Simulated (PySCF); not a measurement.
dibromo(fluoro)methane (CHBr₂F), SMILES FC(Br)Br. Heavy atoms are numbered as in [F:1][CH:2]([Br:3])[Br:4]. Hydrogens are named by the atom that carries them.

The structure is a stationary point at PBE0-D3(BJ)/def2-SVP.

The numbers are results of PBE/def2-TZVPD (PySCF), not measurements.

Mulliken values depend strongly on the basis, most of all with diffuse functions as here. ESP charges are fitted to the potential on shells at 1.4 to 2.0 van der Waals radii. Atomic charges (e), one atom of each kind:

| atom | Mulliken | IAO | ESP fit | meta-Löwdin |
|---|---|---|---|---|
| F1 | -0.14 | -0.24 | 0.02 | ? |
| C2 (CH) | 0.29 | 0.05 | -0.32 | ? |
| Br3 | -0.15 | 0.00 | 0.02 | ? |
| H on C2 | 0.14 | 0.18 | 0.27 | ? |

Problem. What belongs in the gaps? (Estimate from the structure and the level; the computed values follow.)

Solution. 
- F1, meta-Löwdin: -0.21
- C2 (CH), meta-Löwdin: 0.13
- Br3, meta-Löwdin: -0.03
- H on C2, meta-Löwdin: 0.15
